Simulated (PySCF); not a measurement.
These 2 structures share the formula C7H13AlO2. Theory: PBE0-D3(BJ)/def2-SVP geometry optimisation, gas phase in PySCF. Energies are electronic, without zero-point or thermal terms, for one conformer each. No frequencies were run at this level. Point groups hold within 0.08 Å.

Problem. Rank from lowest to highest electronic energy at this level (kcal/mol).
A. `CC(C)(C)C1=C[O][AlH2-][O+]=C1`
B. AlMe2(acac) (`CC1=CC(C)=[O]->[Al]([CH3])([CH3])[O]1`)

Solution. B (0.0), A (33.3).

```tsv
SMILES	E (Eh)	E rel (kcal/mol)	dipole (D)	point group	A, B, C (MHz)
CC1=CC(C)=[O]->[Al]([CH3])([CH3])[O]1	-666.59849	0.0	4.32	C2	1261, 961.1, 697.0
CC(C)(C)C1=C[O][AlH2-][O+]=C1	-666.54538	33.3	5.03	–	2353, 698.4, 616.9
```

Problem. How do the relative energies change in single points at CAM-B3LYP/def2-SVPD (no added dispersion term) on the same geometries?

Solution. 
```
                               SMILES  PBE0-D3(BJ)/def2-SVP (kcal/mol)  CAM-B3LYP/def2-SVPD (kcal/mol)  shift
CC1=CC(C)=[O]->[Al]([CH3])([CH3])[O]1                              0.0                             0.0    0.0
        CC(C)(C)C1=C[O][AlH2-][O+]=C1                             33.3                            33.9   +0.6
```

Each column counts from its own lowest isomer. The order is unchanged; the largest shift is 0.6 kcal/mol.

Wall times with 23 atoms in the input: PBE0-D3(BJ)/def2-SVP geometry optimisation (2 runs), 1.8 to 3.2 min each; TDDFT CAM-B3LYP/def2-SVPD (2 runs), 76 s to 9.5 min each. They ran on 1 to 2 threads of Arm Neoverse V1 or Intel Xeon 6975P-C. Each time covers all that its run computed. The hosts were shared with other jobs, which can slow a run.
